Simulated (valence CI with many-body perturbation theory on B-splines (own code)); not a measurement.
**Mt104+: electric-dipole lines**

Calculated by configuration interaction combined with many-body perturbation theory (CI+MBPT): three valence electrons over a frozen Dirac-Fock core [He], a basis of 11 s, 11 p, 10 d, 8 f, 5 g, 2 h functions for each j, with the one-electron correlation potential Σ1, the two-electron term Σ2, the three-electron term Σ3, Breit, model QED; selected CI, second order for the rest, scaled by the run's own slope (own B-spline code, finite nucleus).

No measured spectrum was set against this ion. As an estimate, large intervals hold to a few tenths of a per cent, small ones and those within an open d or f shell to about a per cent.

Lines 51 to 100 of 542 in falling wavelength, among levels below 44796 eV, chosen from the strongest by gf and those to the six lowest levels. Wavelengths and rates use the calculated energies. Electric multipoles are in the length gauge, E1 and E2 with the static RPA response of the core. Weak lines are less certain than strong ones. Lines between different terms over intervals too small for the method are left out, as are lines whose strength nearly cancels. The highest levels of a list are the least certain.

Levels are named by their leading jj configuration (3d3/2^4 stands for four electrons in 3d with j = 3/2), which in mixed levels can hold well under half, so a name can repeat and another be missing. Letters in brackets count levels of one name in rising energy.

| λ vac (nm) | Upper | Lower | A (s⁻¹) | log gf | Branch % |
| --- | --- | --- | --- | --- | --- |
| 1.973 | (2s 2p1/2 5p3/2) J=3/2 [a] | (2s 2p1/2 5s) J=1/2 [a] | 8.33e+12 | 0.29 | 2.2 |
| 1.970 | (2s^2 5p3/2) J=3/2 | (2s^2 5s) J=1/2 | 8.43e+12 | 0.29 | 4.2 |
| 1.968 | (2s 2p1/2 5p3/2) J=5/2 | (2s 2p1/2 5s) J=3/2 | 8.38e+12 | 0.47 | 4.4 |
| 1.965 | (2s 2p1/2 5p3/2) J=3/2 [b] | (2s 2p1/2 5s) J=3/2 | 3.76e+12 | -0.06 | 0.7 |
| 1.873 | (2p1/2^2 2p3/2) J=3/2 | (2s 2p1/2 2p3/2) J=5/2 | 1.45e+11 | -1.52 | 0.0 |
| 1.807 | (2p1/2 2p3/2 3d5/2) J=5/2 [b] | (2p1/2 2p3/2 3p3/2) J=3/2 [b] | 8.15e+11 | -0.62 | 0.0 |
| 1.803 | (2p1/2 2p3/2 3d5/2) J=7/2 [b] | (2p1/2 2p3/2 3p3/2) J=5/2 [b] | 9.16e+11 | -0.45 | 0.0 |
| 1.792 | (2p1/2^2 3d5/2) J=5/2 | (2p1/2^2 3p3/2) J=3/2 | 1.14e+12 | -0.48 | 0.0 |
| 1.786 | (2s 2p3/2 3d5/2) J=7/2 [a] | (2s 2p3/2 3p3/2) J=5/2 [a] | 9.53e+11 | -0.44 | 0.0 |
| 1.784 | (2s 2p1/2 3d5/2) J=7/2 | (2s 2p1/2 3p3/2) J=5/2 | 1.19e+12 | -0.34 | 0.0 |
| 1.784 | (2s 2p1/2 3d5/2) J=5/2 [a] | (2s 2p1/2 3p3/2) J=3/2 [a] | 1.19e+12 | -0.47 | 0.0 |
| 1.779 | (2p1/2 2p3/2 3d5/2) J=7/2 [a] | (2p1/2 2p3/2 3p3/2) J=5/2 [a] | 1.21e+12 | -0.34 | 0.1 |
| 1.775 | (2s 2p3/2 3d5/2) J=5/2 [b] | (2s 2p3/2 3p3/2) J=3/2 [b] | 1.05e+12 | -0.53 | 0.0 |
| 1.773 | (2s 2p1/2 3d5/2) J=5/2 [b] | (2s 2p1/2 3p3/2) J=3/2 [b] | 1.04e+12 | -0.53 | 0.0 |
| 1.769 | (2p1/2 2p3/2 3d5/2) J=9/2 | (2p1/2 2p3/2 3p3/2) J=7/2 | 1.22e+12 | -0.24 | 0.1 |
| 1.766 | (2s 2p1/2 3d5/2) J=3/2 | (2s 2p1/2 3p3/2) J=1/2 | 1.00e+12 | -0.73 | 0.0 |
| 1.766 | (2s 2p3/2 3d5/2) J=9/2 | (2s 2p3/2 3p3/2) J=7/2 | 1.25e+12 | -0.23 | 12.8 |
| 1.758 | (2s^2 3d5/2) J=5/2 | (2s^2 3p3/2) J=3/2 | 1.28e+12 | -0.45 | 0.0 |
| 1.752 | (2s 2p3/2 3d5/2) J=7/2 [b] | (2s 2p3/2 3p3/2) J=5/2 [b] | 1.29e+12 | -0.32 | 0.0 |
| 1.731 | (2p1/2 2p3/2 3d5/2) J=5/2 [a] | (2p1/2 2p3/2 3p3/2) J=3/2 [a] | 8.41e+11 | -0.64 | 0.0 |
| 1.718 | (2s 2p3/2 3d5/2) J=5/2 [a] | (2s 2p3/2 3p3/2) J=3/2 [a] | 7.80e+11 | -0.68 | 0.0 |
| 1.018 | (2s 2p1/2 4d3/2) J=3/2 [b] | (2s 2p1/2 4p1/2) J=1/2 [b] | 1.19e+13 | -0.13 | 0.3 |
| 1.015 | (2s 2p1/2 4d3/2) J=1/2 | (2s 2p1/2 4p1/2) J=1/2 [b] | 1.80e+13 | -0.25 | 0.3 |
| 1.004 | (2s^2 4d3/2) J=3/2 | (2s^2 4p1/2) J=1/2 | 2.20e+13 | 0.13 | 0.5 |
| 1.004 | (2p1/2^2 4d3/2) J=3/2 | (2p1/2^2 4p1/2) J=1/2 | 2.21e+13 | 0.13 | 1.9 |
| 1.002 | (2s 2p1/2 4d3/2) J=3/2 [a] | (2s 2p1/2 4p1/2) J=1/2 [a] | 2.16e+13 | 0.11 | 1.0 |
| 1.001 | (2s 2p1/2 4d3/2) J=5/2 | (2s 2p1/2 4p1/2) J=3/2 | 2.21e+13 | 0.30 | 2.1 |
| 0.9966 | (2s 2p1/2 4p3/2) J=3/2 [b] | (2s 2p1/2 4s) J=1/2 [b] | 1.41e+13 | -0.08 | 1.5 |
| 0.9956 | (2s 2p1/2 4p3/2) J=1/2 | (2s 2p1/2 4s) J=1/2 [b] | 2.19e+13 | -0.19 | 1.7 |
| 0.9953 | (2s 2p1/2 4d3/2) J=3/2 [b] | (2s 2p1/2 4p1/2) J=3/2 | 1.00e+13 | -0.23 | 0.2 |
| 0.9891 | (2p1/2^2 4p3/2) J=3/2 | (2p1/2^2 4s) J=1/2 | 2.57e+13 | 0.18 | 2.6 |
| 0.9862 | (2s 2p1/2 4p3/2) J=3/2 [a] | (2s 2p1/2 4s) J=1/2 [a] | 2.55e+13 | 0.17 | 4.9 |
| 0.9851 | (2s^2 4p3/2) J=3/2 | (2s^2 4s) J=1/2 | 2.62e+13 | 0.18 | 10.2 |
| 0.9839 | (2s 2p1/2 4p3/2) J=5/2 | (2s 2p1/2 4s) J=3/2 | 2.59e+13 | 0.35 | 8.8 |
| 0.9825 | (2s 2p1/2 4p3/2) J=3/2 [b] | (2s 2p1/2 4s) J=3/2 | 1.17e+13 | -0.17 | 1.3 |
| 0.7803 | (2s^2 6p1/2) J=1/2 | (2s^2 5d3/2) J=3/2 | 4.14e+13 | -0.12 | 9.9 |
| 0.7803 | (2s^2 6s) J=1/2 | (2s^2 5p3/2) J=3/2 | 6.45e+13 | 0.07 | 11.9 |
| 0.5551 | (2s^2 6p1/2) J=1/2 | (2s^2 5s) J=1/2 | 4.01e+13 | -0.43 | 9.6 |
| 0.4248 | (2s 2p1/2 3d3/2) J=3/2 [b] | (2s 2p1/2 3p1/2) J=1/2 [b] | 3.91e+13 | -0.37 | 0.3 |
| 0.4246 | (2p1/2 2p3/2 3d3/2) J=5/2 [b] | (2p1/2 2p3/2 3p1/2) J=3/2 [b] | 4.37e+13 | -0.15 | 0.3 |
| 0.4238 | (2s 2p1/2 3d3/2) J=1/2 | (2s 2p1/2 3p1/2) J=1/2 [b] | 5.35e+13 | -0.54 | 0.4 |
| 0.4238 | (2p1/2 2p3/2 3d3/2) J=3/2 [b] | (2p1/2 2p3/2 3p1/2) J=3/2 [b] | 4.03e+13 | -0.36 | 0.3 |
| 0.4209 | (2p1/2 2p3/2 3d3/2) J=1/2 [b] | (2p1/2 2p3/2 3p1/2) J=3/2 [b] | 4.66e+13 | -0.61 | 0.4 |
| 0.4191 | (2s 2p1/2 5p1/2) J=3/2 | (2s 2p1/2 4d3/2) J=3/2 [b] | 2.00e+13 | -0.68 | 1.6 |
| 0.4184 | (2p1/2^2 5p1/2) J=1/2 | (2p1/2^2 4d3/2) J=3/2 | 8.96e+13 | -0.33 | 5.3 |
| 0.4181 | (2s 2p1/2 5p1/2) J=1/2 [a] | (2s 2p1/2 4d3/2) J=3/2 [a] | 8.93e+13 | -0.33 | 9.2 |
| 0.4180 | (2s 2p1/2 5p1/2) J=3/2 | (2s 2p1/2 4d3/2) J=5/2 | 6.74e+13 | -0.15 | 5.5 |
| 0.4180 | (2s 2p1/2 5s) J=3/2 | (2s 2p1/2 4p3/2) J=3/2 [b] | 3.62e+13 | -0.42 | 4.2 |
| 0.4179 | (2p1/2^2 5s) J=1/2 | (2p1/2^2 4p3/2) J=3/2 | 1.63e+14 | -0.07 | 20.7 |
| 0.4179 | (2s 2p1/2 5p1/2) J=1/2 [b] | (2s 2p1/2 4d3/2) J=1/2 | 3.90e+13 | -0.69 | 4.7 |

Timing: the calculation behind this took 42 s of wall time on one thread of AMD EPYC 9R45 (Zen 5). The host was shared with other jobs.
